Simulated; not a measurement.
Total energies of C₉H₂₄Si₉, a nanocrystal cut from wurtzite SiC (hydrogen-capped) from the program at PBE0-D4/def2-TZVP, gas phase (1 Eh = 27.2114 eV = 2625.5 kJ/mol). The reference geometry is relaxed at PBE-D4/def2-SVP.

```tsv
atom	x (Å)	y (Å)	z (Å)
Si1	-0.119	3.567	1.082
C2	0.745	3.577	-0.616
C3	-0.557	1.770	1.513
Si4	-1.729	1.043	0.205
Si5	0.891	1.821	-1.316
C6	-0.838	1.054	-1.489
C7	-2.180	-0.751	0.642
Si8	-3.363	-1.469	-0.659
Si9	-0.738	-0.708	-2.190
C10	-2.481	-1.436	-2.347
Si11	1.019	0.710	1.605
C12	1.868	0.727	-0.111
C13	0.586	-1.086	2.051
Si14	-0.594	-1.794	0.739
Si15	2.038	-1.044	-0.775
C16	0.281	-1.739	-0.963
Si17	2.162	-2.140	2.157
C18	3.019	-2.100	0.456
H19	-1.373	4.402	1.042
H20	0.790	4.139	2.141
H21	0.177	4.209	-1.332
H22	1.760	4.021	-0.528
H23	-1.065	1.741	2.503
H24	-2.983	1.879	0.124
H25	1.579	1.852	-2.659
H26	-1.426	1.678	-2.198
H27	-2.676	-0.762	1.639
H28	-4.628	-0.648	-0.707
H29	-3.737	-2.881	-0.285
H30	-0.059	-0.690	-3.538
H31	-3.066	-0.832	-3.073
H32	-2.412	-2.464	-2.764
H33	1.958	1.280	2.641
H34	2.889	1.157	0.001
H35	0.068	-1.094	3.037
H36	-0.942	-3.222	1.083
H37	2.732	-1.028	-2.116
H38	0.357	-2.776	-1.359
H39	3.075	-1.587	3.222
H40	1.806	-3.555	2.537
H41	4.046	-1.688	0.553
H42	3.120	-3.131	0.053
```

```tsv
state	geometry	energy (Eh)
charge 0 singlet	reference	-2961.87126
charge 1 doublet	reference	-2961.55394
charge 1 doublet	relaxed at PBE-D4/def2-SVP	-2961.56017
charge -1 doublet	reference	-2961.84071
free Si atom (triplet)	–	-289.24943
free C atom (triplet)	–	-37.80537
free H atom (doublet)	–	-0.50104
```

Single mean-field runs in def2-TZVP are fitted with def2-universal-jkfit.

(1) Work out the vertical ionisation energy to the doublet.

(2) Work out the vertical electron affinity, to the doublet.

(3) Give the fundamental gap IE − EA, the Mulliken electronegativity (IE + EA)/2 and the hardness (IE − EA)/2.

(4) How much does the charge 1 doublet relax, and what is the adiabatic ionisation energy?

(5) What is the binding energy per atom against free atoms?

(1) E(charge 1 doublet) − E(charge 0 singlet) = -2961.55394 − (-2961.87126) = 0.31732 Eh = 8.63 eV. For comparison, −ε of the highest occupied level is 7.36 eV at this level, 1.27 eV less.

(2) E(charge 0 singlet) − E(charge -1 doublet) = -2961.87126 − (-2961.84071) = -0.03055 Eh = -0.83 eV; negative, so the extra electron isn't bound. The basis lacks diffuse functions, which makes affinities too small.

(3) From the values in Eh: IE − EA = 0.31732 − (-0.03055) = 0.34787 Eh = 9.47 eV; (IE + EA)/2 = 3.90 eV; (IE − EA)/2 = 4.73 eV. The HOMO–LUMO gap of the same run is 7.23 eV, 2.24 eV smaller than the fundamental gap.

(4) Relaxation: -2961.55394 − (-2961.56017) = 0.00623 Eh = 0.17 eV. Adiabatic ionisation energy: 0.31109 Eh = 8.47 eV, without zero-point energy. 

(5) Atoms: 9 × (-289.24943) + 9 × (-37.80537) + 24 × (-0.50104) = -2955.51816 Eh. Binding: -2955.51816 − (-2961.87126) = 6.35310 Eh = 172.88 eV, or 4.12 eV for each of 42 atoms (no zero-point energy, no counterpoise term).

At PBE0-D4/def2-TZVP the highest occupied level of the charge -1 doublet lies above zero (up to 1.97 eV). By energy differences it is unbound by 0.83 eV (vertical, to the charge 0 singlet, at PBE0-D4/def2-TZVP) and held by the finite basis.

Timing: 4 timed runs behind this (PBE0-D4/def2-TZVP single point; inputs of 42 atoms) took 14 to 57 s of wall time each, on one NVIDIA H100 GPU, with 2 threads of AMD EPYC 7R13. Launch command: `dft run in.yaml --threads 2 --pin off --events-out ev --progress --plain --max-ram 32768MiB --backend cuda --devices 0, --max-vram 18GiB`. The hosts and some GPUs were shared, so the times are rough. The program was a development build.
